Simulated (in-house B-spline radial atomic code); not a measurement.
Ionisation energies along the 52-electron series, configuration [Kr] 4d10 4f6, as differences of self-consistent energies. NIST's values go from ground level to ground level; the uncertainty of those that are theory runs from under 0.1 % in few-electron ions to several per cent in heavy many-electron ones. Computed with a B-spline radial code for spherical atoms: non-relativistic Hartree-Fock, average of the configuration, point nuclei.

This level leaves out relativity, spin-orbit splitting included, which matters for heavy ions.

```json
{"ion": "U40+", "configuration after": "[Kr] 4d10 4f5", "ionisation energy (eV)": "1858.5", "IE/(q+1)² (eV)": "1.1056", "-ε less Coulomb ΔSCF (eV)": "3.0776", "tabulated value (eV)": "1830", "computed minus tabulated (eV)": "28.5"}
{"ion": "Np41+", "configuration after": "[Kr] 4d10 4f5", "ionisation energy (eV)": "1942.5", "IE/(q+1)² (eV)": "1.1012", "-ε less Coulomb ΔSCF (eV)": "3.0869", "tabulated value (eV)": "1910", "computed minus tabulated (eV)": "32.5"}
{"ion": "Pu42+", "configuration after": "[Kr] 4d10 4f5", "ionisation energy (eV)": "2028.3", "IE/(q+1)² (eV)": "1.097", "-ε less Coulomb ΔSCF (eV)": "3.0959", "tabulated value (eV)": "1990", "computed minus tabulated (eV)": "38.3"}
{"ion": "Am43+", "configuration after": "[Kr] 4d10 4f5", "ionisation energy (eV)": "?", "IE/(q+1)² (eV)": "?", "-ε less Coulomb ΔSCF (eV)": "?", "tabulated value (eV)": "?", "computed minus tabulated (eV)": "?"}
{"ion": "Cm44+", "configuration after": "[Kr] 4d10 4f5", "ionisation energy (eV)": "2205.0", "IE/(q+1)² (eV)": "1.0889", "-ε less Coulomb ΔSCF (eV)": "3.113", "tabulated value (eV)": "2160", "computed minus tabulated (eV)": "45.0"}
{"ion": "Bk45+", "configuration after": "[Kr] 4d10 4f5", "ionisation energy (eV)": "2296.0", "IE/(q+1)² (eV)": "1.085", "-ε less Coulomb ΔSCF (eV)": "3.1212", "tabulated value (eV)": "2240", "computed minus tabulated (eV)": "56.0"}
{"ion": "Cf46+", "configuration after": "[Kr] 4d10 4f5", "ionisation energy (eV)": "2388.6", "IE/(q+1)² (eV)": "1.0813", "-ε less Coulomb ΔSCF (eV)": "3.1291", "tabulated value (eV)": "2320", "computed minus tabulated (eV)": "68.6"}
{"ion": "Es47+", "configuration after": "[Kr] 4d10 4f5", "ionisation energy (eV)": "?", "IE/(q+1)² (eV)": "?", "-ε less Coulomb ΔSCF (eV)": "?", "tabulated value (eV)": "?", "computed minus tabulated (eV)": "?"}
{"ion": "Fm48+", "configuration after": "[Kr] 4d10 4f5", "ionisation energy (eV)": "2579.2", "IE/(q+1)² (eV)": "1.0742", "-ε less Coulomb ΔSCF (eV)": "3.1441", "tabulated value (eV)": "2490", "computed minus tabulated (eV)": "89.2"}
```

Question: Fill in the row of Am43+.

Answer: ionisation energy (eV): 2115.8; IE/(q+1)² (eV): 1.0929; -ε less Coulomb ΔSCF (eV): 3.1046; tabulated value (eV): 2070; computed minus tabulated (eV): 45.8.

Question: Fill in the row of Es47+.

Answer: ionisation energy (eV): 2483.0; IE/(q+1)² (eV): 1.0777; -ε less Coulomb ΔSCF (eV): 3.1367; tabulated value (eV): 2410; computed minus tabulated (eV): 73.0.

Timing: 18 timed runs behind this needed 0.05 to 0.11 s of wall time each (median 0.08 s), on one thread (processor not recorded).
